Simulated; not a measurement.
The numbers below are computed, except where a source is named.
Species: Tl16+. Configuration: [Kr] 4d10 4f14 5s2 5p3.

Level of theory: Dirac Kohn-Sham, BLYP, spin-unpolarised, spherical densities, finite nucleus; open shells are shared between the two j in proportion to 2j + 1; Fermi nuclear charge, rms radius 5.4759 fm (a radial shooting solver on a logarithmic mesh with Libxc functionals).

Energy parts (hartree):
part                       energy
total                 -20197.2112
kinetic                23396.0695
electron-nucleus      -50202.1765
Hartree                 6979.3147
exchange-correlation    -370.4189

Orbitals (lengths in bohr, moments of r in powers of bohr):
[
 {"orbital": "1s1/2", "occ.": "2", "eigenvalue (hartree)": "-3152.673", "<r^4>": "3.761e-07"},
 {"orbital": "2s1/2", "occ.": "2", "eigenvalue (hartree)": "-571.3023", "<r^4>": "0.00005415"},
 {"orbital": "2p1/2", "occ.": "2", "eigenvalue (hartree)": "-549.1659", "<r^4>": "0.00003197"},
 {"orbital": "2p3/2", "occ.": "4", "eigenvalue (hartree)": "-473.2196", "<r^4>": "0.00005087"},
 {"orbital": "3s1/2", "occ.": "2", "eigenvalue (hartree)": "-145.7403", "<r^4>": "0.001957"},
 {"orbital": "3p1/2", "occ.": "2", "eigenvalue (hartree)": "-135.7096", "<r^4>": "0.001697"},
 {"orbital": "3p3/2", "occ.": "4", "eigenvalue (hartree)": "-118.8074", "<r^4>": "0.002387"},
 {"orbital": "3d3/2", "occ.": "4", "eigenvalue (hartree)": "-102.1848", "<r^4>": "0.001569"},
 {"orbital": "3d5/2", "occ.": "6", "eigenvalue (hartree)": "-98.57045", "<r^4>": "0.001737"},
 {"orbital": "4s1/2", "occ.": "2", "eigenvalue (hartree)": "-41.95152", "<r^4>": "0.04275"},
 {"orbital": "4p1/2", "occ.": "2", "eigenvalue (hartree)": "-37.61305", "<r^4>": "0.04506"},
 {"orbital": "4p3/2", "occ.": "4", "eigenvalue (hartree)": "-33.47517", "<r^4>": "0.06216"},
 {"orbital": "4d3/2", "occ.": "4", "eigenvalue (hartree)": "-26.36727", "<r^4>": "0.07102"},
 {"orbital": "4d5/2", "occ.": "6", "eigenvalue (hartree)": "-25.58913", "<r^4>": "0.07797"},
 {"orbital": "4f5/2", "occ.": "6", "eigenvalue (hartree)": "-16.37596", "<r^4>": "0.1066"},
 {"orbital": "4f7/2", "occ.": "8", "eigenvalue (hartree)": "-16.19879", "<r^4>": "0.1115"},
 {"orbital": "5s1/2", "occ.": "2", "eigenvalue (hartree)": "-16.11666", "<r^4>": "0.7608"},
 {"orbital": "5p1/2", "occ.": "1", "eigenvalue (hartree)": "-14.50510", "<r^4>": "0.9127"},
 {"orbital": "5p3/2", "occ.": "2", "eigenvalue (hartree)": "-13.51339", "<r^4>": "1.183"},
 {"orbital": "5d3/2", "occ.": "0", "eigenvalue (hartree)": "-11.00395", "<r^4>": "1.766"},
 {"orbital": "5d5/2", "occ.": "0", "eigenvalue (hartree)": "-10.83119", "<r^4>": "1.887"},
 {"orbital": "6s1/2", "occ.": "0", "eigenvalue (hartree)": "-8.64288", "<r^4>": "7.511"}
]

The highest occupied level is 5p3/2 at -367.72 eV. Summed over all electrons, <r^2> = 11.91 bohr^2, which gives a Langevin (diamagnetic) susceptibility term of -9.43 x 10^-6 cm^3/mol. For comparison, the ionisation energy in NIST's Atomic Spectra Database is 392 eV (theoretical). In exact Kohn-Sham theory the highest level is minus the ionisation energy, but local and semilocal functionals leave it too shallow, through self-interaction and a potential that decays too fast; potentials with the right tail come closer. The density falls to 0.001 e/bohr^3 at r = 1.90 bohr.

Beside tabulated values, note that spin-unpolarised runs miss the spin-polarisation part of the exchange energy of open shells.

The run behind this took 0.14 s of wall time on one thread of Arm Neoverse V2. The host was shared with other jobs.
